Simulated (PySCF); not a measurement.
Computed vibrations of [ThH3(H2O)]+

[ThH3(H2O)]+ (singlet). PySCF 2.14.0, RKS PBE0, Th Stuttgart RSC 1997 with ECP60, H def2-SVP, O def2-SVP; non-relativistic Hamiltonian with scalar-relativistic core potentials where named; density fitting; no spin-orbit coupling. Central differences of gradients.

```xyz
7

Th    0.1038   -0.0992    0.0992
H     1.2286    1.0606    1.2923
H    -1.1114   -1.2300    1.2300
H     1.2286   -1.2923   -1.0606
O    -1.3737    1.3219   -1.3219
H    -1.7182    2.2065   -1.1101
H    -1.7182    1.1101   -2.2065
```

Run from Python with OMP_NUM_THREADS=2. Where DIIS fails, smearing, a level shift and second-order steps follow.
It took 3.5 min on 2 threads of Intel(R) Xeon(R) Platinum 8488C (Sapphire Rapids), on a shared host.

Problem. What are the harmonic wavenumbers and infrared intensities?

Solution. Modes are labelled in Cs; negative numbers are unstable modes, those under 60 cm⁻¹ near the noise; a finer grid moves soft modes by up to 10 cm⁻¹.
```json
{"cm⁻¹": "65", "km/mol": "6.5", "symmetry": "a''"}
{"cm⁻¹": "204", "km/mol": "31.4", "symmetry": "a'"}
{"cm⁻¹": "227", "km/mol": "27.7", "symmetry": "a''"}
{"cm⁻¹": "299", "km/mol": "5.6", "symmetry": "a'"}
{"cm⁻¹": "429", "km/mol": "279.4", "symmetry": "a'"}
{"cm⁻¹": "456", "km/mol": "287.9", "symmetry": "a'"}
{"cm⁻¹": "548", "km/mol": "89.4", "symmetry": "a''"}
{"cm⁻¹": "595", "km/mol": "32.1", "symmetry": "a''"}
{"cm⁻¹": "607", "km/mol": "72.5", "symmetry": "a'"}
{"cm⁻¹": "1612", "km/mol": "552.1", "symmetry": "a''"}
{"cm⁻¹": "1613", "km/mol": "538.4", "symmetry": "a'"}
{"cm⁻¹": "1643", "km/mol": "96.6", "symmetry": "a'"}
{"cm⁻¹": "1666", "km/mol": "127.2", "symmetry": "a'"}
{"cm⁻¹": "3759", "km/mol": "270.2", "symmetry": "a'"}
{"cm⁻¹": "3833", "km/mol": "264.6", "symmetry": "a''"}
```

Problem. Is this a minimum?

Solution. Yes. Ideal gas at 298.15 K and 1 bar: S = 330.1 J/(mol K), Cp = 89.4 J/(mol K), H − H(0 K) = 18.7 kJ/mol (rigid rotor, harmonic modes, spin degeneracy alone).
